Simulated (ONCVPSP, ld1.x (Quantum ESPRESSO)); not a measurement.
## Hardness and transferability of assorted potentials

Generated with ld1.x 7.5 (TM, RRKJ, ultrasoft, PAW), atompaw 4.2 or ONCVPSP 4.0.1. The cutoff is in Ry: for ld1.x and atompaw files where the sum of valence levels is converged to 10 mRy in a Bessel basis, for ONCV files where the hardest occupied wave has 1 mHa per electron of residual kinetic energy. The error is the largest all-electron minus pseudo excitation energy over each file’s own test configurations (ionisations up to +4, promotions, holes and added fractions of an electron), all of which were solved. The labels leave out finer settings (local radius, basis sizes, second energies), which also bear on the numbers. Spin-polarised tests are not counted. The rows are a selection from randomly drawn settings: files with unsolved tests, undetermined cutoffs or missed reference levels are left out.

A true bound ghost makes a file unfit for plane-wave use even where its test errors are small: the radial tests pick states by their node count and pass the ghost by.

| element | potential | cutoff (Ry) | largest error (meV) | bound ghosts |
| --- | --- | --- | --- | --- |
| V | ONCV, PBEsol, scalar-relativistic, rc 3.05/1.00/1.70 (spd), local smoothed, core correction yes, reference 3p6 3d3 4s2, qcut 2.3/9.1/10.1, projectors 3/3/3 | 74 | +57 | s |
| Co | ONCV, PBE, scalar-relativistic, rc 1.15/1.15/0.80 (spd), local smoothed, core correction no, reference 3s2 3p6 3d7 4s1.5, qcut 11.1/12.4/10.9, projectors 2/2/2 | 531 | +0.3 | none |
| Te | ONCV, PBE, fully relativistic, rc 1.35/1.10/1.55 (spd), local smoothed, core correction yes, reference 4s2 4p6 4d10 5s2 5p1, qcut 9.6/14.7/8, projectors 2/2/2 | 132 | -3.3 | none |
| W | ONCV, PBE, non-relativistic, rc 2.15/1.70/1.70 (spd), local smoothed, core correction yes, reference 5s2 5p6 5d5 6s1, qcut 6.5/6.6/5.5, projectors 2/2/2 | 29 | -19 | none |
| Pb | TM, Wu–Cohen, scalar-relativistic, rc 1.85/2.55/1.70 (spd), local s, core correction no, reference 5d10 6s2 6p1 | 55 | -209 | none |
| Fm | ONCV, revPBE, scalar-relativistic, rc 2.15/2.95/2.55 (spd), local smoothed, core correction yes, reference 6s2 6p6 6d1 7s1.75 7p0.25, qcut 5.3/5.4/3.6, projectors 2/2/3 | 20 | -61 | none |

Problem. Fill in the row for Np: ONCV, PBE, scalar-relativistic, rc 2.40/2.35/2.55/1.60 (spdf), local smoothed, core correction yes, reference 5f4 6s2 6p6 6d1 7s1.75 7p0.25, qcut 5.4/6.1/3.3/11.4, projectors 3/3/2/2.

Solution. cutoff 93 Ry, largest error -165 meV, bound ghosts: none.

Problem. Fill in the row for F: RRKJ, PBE, scalar-relativistic, rc 0.50/1.35 (sp), local s, core correction no, reference 2s2 2p5.

Solution. cutoff 300 Ry, largest error +893 meV, bound ghosts: none.

Problem. Fill in the row for Pb: ONCV, LDA (Perdew-Wang 92), non-relativistic, rc 2.30/2.20/1.50 (spd), local smoothed, core correction yes, reference 5d10 6s2 6p2, qcut 3/3/8.8, projectors 1/2/2.

Solution. cutoff 58 Ry, largest error -170 meV, bound ghosts: s, p.

Time and hardware: 9 timed runs behind this took 2.9 to 9.4 s of wall time each (median 4.8 s), on one thread (processor not recorded).
